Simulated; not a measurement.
Program: an electronic-structure code.

Input file:

```yaml
crystal:
  periodic: [false, false, false]
  atoms:
    - { symbol: B, position_ang: [0.05824, -0.116607, 0.15423] }
    - { symbol: Cl, position_ang: [-0.024133, 0.604403, 1.842046] }
    - { symbol: Cl, position_ang: [1.564613, 0.263437, -0.766124] }
    - { symbol: Cl, position_ang: [-1.498244, 0.021807, -0.812169] }
    - { symbol: O, position_ang: [0.129489, -1.757161, 0.475089] }
    - { symbol: H, position_ang: [-0.662835, -2.171822, 0.085007] }
    - { symbol: H, position_ang: [0.08237, -1.873657, 1.442623] }
basis:
  gaussian: { orbitals: def2-mTZVP }
hamiltonian:
  xc: b3lyp
  dispersion: d4
neb:
  order_check: false
  images: 7
  f_tol: 0.03
  max_iterations: 8
  spring: 50.0
  final_atoms:
    - { symbol: B, position_ang: [-0.16187204, -0.44880504, -0.77260066] }
    - { symbol: Cl, position_ang: [0.88443783, -0.81742057, 3.3710913] }
    - { symbol: Cl, position_ang: [1.14652975, 0.72103624, -0.77188711] }
    - { symbol: Cl, position_ang: [-1.12756852, -0.73455644, -2.22878057] }
    - { symbol: O, position_ang: [-0.41254663, -1.12592868, 0.36979341] }
    - { symbol: H, position_ang: [-1.14463024, -1.75769986, 0.31643203] }
    - { symbol: H, position_ang: [0.46514985, -0.86622565, 2.13665359] }
  initial_path:
    images:
      - { positions_ang: [[0.05824, -0.116607, 0.15423], [-0.024133, 0.604403, 1.842046], [1.564613, 0.263437, -0.766124], [-1.498244, 0.021807, -0.812169], [0.129489, -1.757161, 0.475089], [-0.662835, -2.171822, 0.085007], [0.08237, -1.873657, 1.442623]] }
      - { positions_ang: [[0.04304548, -0.08720893, 0.1160962], [-0.01906227, 0.45226828, 1.93445662], [1.57566025, 0.19989962, -0.80642601], [-1.52687649, 0.01560354, -0.84144502], [0.11582434, -1.72316455, 0.49061257], [-0.61439324, -2.18047326, 0.04358086], [0.07530192, -1.7065247, 1.48382678]] }
      - { positions_ang: [[0.02785096, -0.05781087, 0.07796239], [-0.01399154, 0.30013356, 2.02686723], [1.58670751, 0.13636224, -0.84672801], [-1.55550897, 0.00940008, -0.87072103], [0.10215969, -1.68916809, 0.50613614], [-0.56595148, -2.18912451, 0.00215472], [0.06823383, -1.5393924, 1.52503056]] }
      - { positions_ang: [[0.01265644, -0.0284128, 0.03982859], [-0.00892081, 0.14799884, 2.11927785], [1.59775476, 0.07282486, -0.88703002], [-1.58414146, 0.00319662, -0.89999705], [0.08849503, -1.65517164, 0.52165971], [-0.51750972, -2.19777577, -0.03927142], [0.06116575, -1.37226011, 1.56623434]] }
      - { positions_ang: [[-0.00253807, 0.00098526, 0.00169479], [-0.00385008, -0.00413589, 2.21168847], [1.60880201, 0.00928748, -0.92733203], [-1.61277394, -0.00300684, -0.92927307], [0.07483038, -1.62117519, 0.53718328], [-0.46906796, -2.20642702, -0.08069756], [0.05409766, -1.20512781, 1.60743813]] }
      - { positions_ang: [[-0.04237157, -0.11146231, -0.19187907], [0.2182219, -0.20745706, 2.50153918], [1.49323395, 0.18722467, -0.8884708], [-1.49147259, -0.18589424, -1.25414994], [-0.04701387, -1.49736356, 0.49533581], [-0.63795853, -2.09424523, 0.01858483], [0.15686071, -1.12040227, 1.73974199]] }
      - { positions_ang: [[-0.08220506, -0.22390989, -0.38545293], [0.44029388, -0.41077823, 2.79138988], [1.37766588, 0.36516186, -0.84960957], [-1.37017123, -0.36878164, -1.57902682], [-0.16885812, -1.37355193, 0.45348835], [-0.8068491, -1.98206344, 0.11786723], [0.25962375, -1.03567673, 1.87204586]] }
      - { positions_ang: [[-0.12203855, -0.33635746, -0.5790268], [0.66236585, -0.6140994, 3.08124059], [1.26209781, 0.54309905, -0.81074834], [-1.24886988, -0.55166904, -1.90390369], [-0.29070238, -1.2497403, 0.41164088], [-0.97573967, -1.86988165, 0.21714963], [0.3623868, -0.95095119, 2.00434972]] }
      - { positions_ang: [[-0.16187204, -0.44880504, -0.77260066], [0.88443783, -0.81742057, 3.3710913], [1.14652975, 0.72103624, -0.77188711], [-1.12756852, -0.73455644, -2.22878057], [-0.41254663, -1.12592868, 0.36979341], [-1.14463024, -1.75769986, 0.31643203], [0.46514985, -0.86622565, 2.13665359]] }
  n_images: 5
```

Command:

```bash
$ dft run input.yaml --threads 4 --pin off --max-ram 5120MiB --backend cpu --events-out ev --progress --plain --runs-dir out
```

Q: Does this input run?

A: The program refused the input.

```
Error: YAML parse error: error: line 41 column 3: unknown field `n_images`, expected one of images, spring, climbing, order_check, relax_end_points, f_tol, exx_force_gate, max_iterations, max_displacement, density_extrapolation, optimiser, initial_path, freeze_fraction, magnetization_jump, magnetization_bend, levels_near_fermi, parallel_images, constraints, final_atoms
  --> <input>:41:3
   |
39 |       - { positions_ang: [[-0.12203855, -0.33635746, -0.5790268], […
40 |       - { positions_ang: [[-0.16187204, -0.44880504, -0.77260066], …
41 |   n_images: 5
   |   ^ unknown field `n_images`, expected one of images, spring, climbing, order_check, relax_end_points, f_tol, exx_force_gate, max_iterations, max_displacement, density_extrapolation, optimiser, initial_path, freeze_fraction, magnetization_jump, magnetization_bend, levels_near_fermi, parallel_images, constraints, final_atoms
```

The B3LYP-D4/def2-mTZVP path search behind this (7 atoms in its input) lasted 0.02 s of wall time on 4 threads of AMD EPYC 9R45 (Zen 5). The host was shared with other jobs. The program was a development build.
